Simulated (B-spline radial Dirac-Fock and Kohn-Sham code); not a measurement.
**Scattering functions of Md⁹⁹⁺**

System: the Md⁹⁹⁺ ion in the configuration 1s2.

Model: relativistic Hartree-Fock (Dirac-Fock) wave functions, averaged over the configuration. Program: a B-spline atomic structure program. f₀ is the Fourier transform of the spherical electron density, S the Waller-Hartree incoherent function, and s = sin θ/λ.

```
s (Å⁻¹)     f₀      S
      0  2.000  0.000
   0.05  2.000  0.000
    0.1  2.000  0.000
   0.15  2.000  0.000
    0.2  2.000  0.000
   0.25  2.000  0.000
    0.3  2.000  0.001
   0.35  2.000  0.001
    0.4  2.000  0.001
   0.45  1.999  0.001
    0.5  1.999  0.001
    0.6  1.999  0.002
    0.7  1.999  0.003
    0.8  1.998  0.004
    0.9  1.998  0.005
      1  1.997  0.006
    1.1  1.996  0.007
    1.2  1.996  0.008
    1.4  1.994  0.011
    1.6  1.993  0.015
    1.8  1.991  0.019
      2  1.988  0.023
    2.5  1.982  0.036
      3  1.974  0.051
    3.5  1.965  0.069
      4  1.955  0.090
      5  1.930  0.138
      6  1.900  0.194
```

f₀ starts at the number of electrons, 2. The sum of ⟨r²⟩ over the electrons is 0.0003931 bohr².

Values without a named source are computed, but for edge energies of neutral atoms, which are taken from tables.
